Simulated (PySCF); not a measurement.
**Electron correlation in Md⁷⁴⁺ (mendelevium, charge +74)**

[Ar] 3d9, 2D determinant. Computed with PySCF 2.14 in an even-tempered Gaussian basis (17 s from 25 bohr⁻², ratio 2.5; 13 p from 32 bohr⁻², ratio 2.5; 7 d from 32 bohr⁻², ratio 2.5; 4 f from 130 bohr⁻², ratio 2.7; 3 g from 190 bohr⁻², ratio 2.7), with the spin-free X2C one-electron Hamiltonian (Gaussian nucleus). Frozen: [Ne]; 17 electrons correlated; the 24 highest virtual orbitals of each spin left out.

MP2 pair energies summed by pair of shells (mhartree):

```json
{"pair": "3d-3d", "energy": "-334.32", "share (%)": "44.7"}
{"pair": "3p-3d", "energy": "-240.70", "share (%)": "32.2"}
{"pair": "3p-3p", "energy": "-72.20", "share (%)": "9.7"}
{"pair": "3s-3d", "energy": "-56.35", "share (%)": "7.5"}
{"pair": "3s-3p", "energy": "-38.05", "share (%)": "5.1"}
{"pair": "3s-3s", "energy": "-5.98", "share (%)": "0.8"}
```

Total MP2 correlation energy: -747.61 mhartree.

At this charge the one-electron X2C treatment keeps the bare 1/r₁₂, with no two-electron picture change or Breit term. The effect here is smaller than on the frozen 1s shell; and a scalar Hamiltonian misses the large spin-orbit splitting of the p shells, which matters for ns² → np² pairs.
